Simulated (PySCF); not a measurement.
An EPR job, as run on `[C]#C[SiH2][C@H](F)[SiH3]` [radical].

Theory: PySCF, UKS B3LYP, pcH-1 on C F H Si, non-relativistic, mean-field spin-orbit, GIAO.

Input of the driver that calls PySCF (job settings, then Cartesian coordinates in Å):

```
{"job": {"kind": "epr", "basis": "pcH-1"}, "charge": 0, "multiplicity": 2}
C     -1.7750     2.6965    -0.7358
C     -1.5848     1.5606    -0.3983
Si    -1.4989    -0.2053     0.1992
C      0.2274    -0.7695    -0.4439
F      0.3058    -2.1479    -0.2018
Si     1.7800     0.0610     0.3279
H     -2.5638    -1.0020    -0.4160
H     -1.5469    -0.2504     1.6624
H      0.2586    -0.6754    -1.5350
H      1.7191    -0.1461     1.7743
H      2.9598    -0.5975    -0.2314
H      1.7200     1.4753    -0.0276
```

Output:

```
UKS, coarse grid
  cycle   1  E = -796.41256023  |g| = 5.09e-01
  cycle   2  E = -795.45250415  |g| = 1.30e+00
  cycle   3  E = -796.55256145  |g| = 2.72e-01
  cycle   4  E = -796.53792862  |g| = 3.05e-01
  cycle   5  E = -796.58855696  |g| = 7.56e-02
  cycle   6  E = -796.59137485  |g| = 5.05e-02
  cycle   7  E = -796.59331675  |g| = 1.15e-02
  cycle   8  E = -796.59366319  |g| = 9.74e-03
  cycle   9  E = -796.59397748  |g| = 9.36e-03
  cycle  10  E = -796.59438010  |g| = 5.09e-03
  cycle  11  E = -796.59474112  |g| = 4.05e-03
  cycle  12  E = -796.59476610  |g| = 1.76e-03
  cycle  13  E = -796.59480149  |g| = 8.38e-04
  cycle  14  E = -796.59480511  |g| = 8.27e-04
UKS, final grid
  cycle   1  E = -796.59478866  |g| = 1.91e-03
  cycle   2  E = -796.59477811  |g| = 4.92e-03
  cycle   3  E = -796.59479063  |g| = 1.44e-04
  cycle   4  E = -796.59479066  |g| = 9.86e-05
  cycle   5  E = -796.59479071  |g| = 7.08e-05
  cycle   6  E = -796.59479072  |g| = 4.11e-05
  cycle   7  E = -796.59479073  |g| = 2.88e-05
E = -796.59479073 Eh   <S^2> = 0.7682 (exact 0.7500)
g shifts (ppm)      1          2          3
  rmc          -175       -175       -175
  gc             10          9         19
  oz_so        -226        -59        358
  total        -391       -225        201
hyperfine (MHz)  atom isotope    a_iso     a_fc   dipolar eigenvalues
    0   13C     877.66     877.78    -58.46    -56.64    115.10
    1   13C     123.47     123.55    -30.09    -27.20     57.29
    2  29Si      -6.71      -6.73     -9.33      4.38      4.95
    3   13C       1.36       1.35     -1.03     -0.57      1.60
    4   19F       6.91       6.74    -11.69    -10.80     22.49
    5  29Si       0.62       0.62     -0.16     -0.09      0.25
    6    1H      -7.79      -7.79     -1.23     -0.79      2.02
    7    1H      -6.95      -6.95     -1.23     -0.75      1.97
    8    1H      -0.60      -0.60     -1.00     -0.43      1.43
    9    1H       0.14       0.14     -0.49     -0.40      0.89
   10    1H      -0.14      -0.14     -0.38     -0.31      0.69
   11    1H       0.67       0.67     -1.23     -1.19      2.42
```

Atoms in this output count from 0. The g shifts stand along the tensor's principal axes 1 to 3: rmc is the relativistic mass correction, gc the gauge correction, oz_so the orbital-Zeeman/spin–orbit term. a_fc is the Fermi-contact part of a_iso, which also holds a spin–orbit part where one was computed. The run used 230 basis functions and 21 SCF iterations in all.

The run took 64 s (with the writing of density and orbital grids) on Arm Neoverse V1, one thread, no GPU, shared host with 32 logical CPUs at a one-minute load of 31, and the process peaked at 0.79 GiB of memory.

Problem. Where does the spin sit (Mulliken spin populations, atoms from 0)?

Solution. 0 C +1.11, 1 C -0.15, 2 Si +0.03, 3 C +0.01. Over all atoms they add up to 1.

Geometry: GFN2-xTB, one conformer, isolated molecule.
Labels such as C1 count atoms from 1, the log's own numbers from 0.
